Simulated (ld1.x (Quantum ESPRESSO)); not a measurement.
# What one change does to a pseudopotential (neptunium (Np), PAW)

* Element: neptunium
* Generator: ld1.x (Quantum ESPRESSO) 7.5
* Type: PAW
* Functional: PBEsol
* Relativity: scalar-relativistic
* Frozen core: [Xe] 4f14 5d10
* Valence charge: 15
* Reference configuration: 5f4 6s2 6p6 6d1 7s2 7p0
* Partial waves: 6s (bound): rcut 1.85, rcutus 2.55 bohr; 7s (bound): rcut 1.85, rcutus 2.55 bohr; 6p (bound): rcut 2.30, rcutus 2.50 bohr; 7p (bound, empty): rcut 2.30, rcutus 2.50 bohr; 6d (bound): rcut 2.55, rcutus 3.40 bohr; 6d channel at 0.3 Ry: rcut 2.55, rcutus 3.40 bohr; 5f (bound): rcut 1.65, rcutus 1.85 bohr; 5f channel at 2.35 Ry: rcut 1.65, rcutus 1.85 bohr
* Local potential: all-electron potential smoothed inside 2.00 bohr (lloc = -1)
* Core correction: Bessel-smoothed model core, default radius (core density twice the valence density)
* Augmentation charge: BESSEL, radius 1.80 bohr

All-electron outer shells of the reference configuration (PBEsol, scalar-relativistic, ld1.x):

```json
{"shell": "5p", "level (eV)": "-217.27", "outermost node (bohr)": "0.40", "outermost maximum (bohr)": "0.69"}
{"shell": "5d", "level (eV)": "-104.61", "outermost node (bohr)": "0.42", "outermost maximum (bohr)": "0.78"}
{"shell": "6s", "level (eV)": "-50.01", "outermost node (bohr)": "0.76", "outermost maximum (bohr)": "1.32"}
{"shell": "6p", "level (eV)": "-24.01", "outermost node (bohr)": "0.87", "outermost maximum (bohr)": "1.58"}
{"shell": "7s", "level (eV)": "-4.34", "outermost node (bohr)": "1.71", "outermost maximum (bohr)": "3.42"}
{"shell": "5f", "level (eV)": "-4.29", "outermost node (bohr)": "0.43", "outermost maximum (bohr)": "1.02"}
{"shell": "6d", "level (eV)": "-2.29", "outermost node (bohr)": "1.05", "outermost maximum (bohr)": "2.35"}
{"shell": "7p", "level (eV)": "-1.11", "outermost node (bohr)": "2.17", "outermost maximum (bohr)": "4.85"}
```

Change: waves 6p (bound): rcut 2.30, rcutus 2.84 bohr; 7p (bound): rcut 2.30, rcutus 2.84 bohr.

Cutoffs: the cutoffs (Ry, on a coarse ladder) from which the occupation-weighted sum of valence levels, in a spherical-Bessel basis at the reference potential, stays within 10 and 1 mRy of its value at 400 Ry; they do not see the model core or the augmentation charge, which bear on the density cutoff. Errors are all-electron minus pseudo energies relative to the spin-unpolarised reference configuration.

What does the change do?

Both files keep a bound ghost (d); of the 7 tests that both files solve, the error grows in 1 and shrinks in 4 by more than 15 % and 0.3 meV (median size 3.7 → 2.3 meV); the range in which the p phases agree narrows (upper end 3.9 → 2.6).

| quantity | base | changed |
| --- | --- | --- |
| cutoffs, loose and tight | 40 Ry, 70 Ry | not determined |
| bound ghosts | d | d (p not tested, overlap not positive) |
| error for 5f4 6s2 6p6 6d1 7s1 7p0, meV [ΔE 6.86 eV] | -1.1 | -1.0 |
| error for 5f4 6s2 6p6 6d1 7s0 7p0, meV [ΔE 19.09 eV] | +3.0 | +2.9 |
| error for 5f4 6s2 6p6 6d0 7s0 7p0, meV [ΔE 37.41 eV] | -7.1 | -2.2 |
| error for 5f5 6s2 6p6 6d1 7s0 7p0, meV [ΔE 7.32 eV] | -67 | -35 |
| error for 5f4 6s2 6p6 6d0 7s2 7p0, meV [ΔE 5.41 eV] | +3.7 | +2.3 |
| error for 5f4 6s2 6p6 6d1.5 7s1.5 7p0, meV [ΔE 1.04 eV] | +1.1 | +0.8 |
| error for 5f3 6s2 6p6 6d2 7s1 7p0, meV [ΔE 10.57 eV] | +117 | +291 |
| s: phases at 3.71 bohr within 0.05 rad from the reference energy up to (Ry; the scan ends near 5) | 2.6 | 2.6 |
| p: phases at 3.71 bohr within 0.05 rad from the reference energy up to (Ry; the scan ends near 5) | 3.9 | 2.6 |
| d: phases at 3.71 bohr within 0.05 rad from the reference energy up to (Ry; the scan ends near 5) | to the end of the scan | to the end of the scan |
| f: phases at 3.71 bohr within 0.05 rad from the reference energy up to (Ry; the scan ends near 5) | to the end of the scan | to the end of the scan |
| lowest overlap eigenvalue by channel | s 0.06, p 0.06, d 0.59, f 0.19 | s 0.06, p -0.09, d 0.59, f 0.19 |

Changed file: the overlap operator is not positive definite in a basis up to 400 Ry (lowest eigenvalue p -0.09), so the file is unfit for use: the generalised eigenproblem breaks down once the basis is large enough, and its test numbers describe a broken file. A true bound ghost makes a file unfit for plane-wave use even where its test errors are small: the radial tests pick states by their node count and pass the ghost by.

The phases are scanned on a grid, which can step over a narrow ghost, so a range of agreement may be shorter than given.

Timing: of two timed runs behind this, the shorter needed 3 s of wall time and the longer 3.2 s, on one thread (processor not recorded).
